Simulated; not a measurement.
Q: The mean radii <r> (bohr) of the occupied orbitals of an atom or ion are listed with their occupations. Calculated with a radial shooting solver on a logarithmic mesh with Libxc functionals: Dirac Kohn-Sham, LB94 model potential, spin-unpolarised, spherical densities, finite nucleus; Fermi nuclear charge, rms radius of each element as measured or else 0.836 A^(1/3) + 0.57 fm.

| orbital | occ. | <r> |
|---|---|---|
| 1s1/2 | 2 | 0.01552 |
| 2s1/2 | 2 | 0.06457 |
| 2p1/2 | 2 | 0.05279 |
| 2p3/2 | 4 | 0.06196 |
| 3s1/2 | 2 | 0.1667 |
| 3p1/2 | 2 | 0.1572 |
| 3p3/2 | 4 | 0.1732 |
| 3d3/2 | 4 | 0.1501 |
| 3d5/2 | 6 | 0.1550 |
| 4s1/2 | 2 | 0.3441 |
| 4p1/2 | 2 | 0.3404 |
| 4p3/2 | 4 | 0.3662 |
| 4d3/2 | 4 | 0.3550 |
| 4d5/2 | 3 | 0.3623 |

Name the element and its charge. Open shells, if any, fill j = l - 1/2 first.

A: Z = 84, polonium, charge +41: Po41+ in [Kr] 4d7. The 1s radius gives Z: for a bare nucleus <r> = (2 gamma + 1)/(2Z) with gamma = sqrt(1 - (Z/c)^2), 0.01536 bohr for Z = 84, and screening makes it slightly larger (0.01552 here). The occupations add up to 43, and the charge is Z minus that.

The calculation behind this needed 0.08 s of wall time on one thread (processor not recorded).
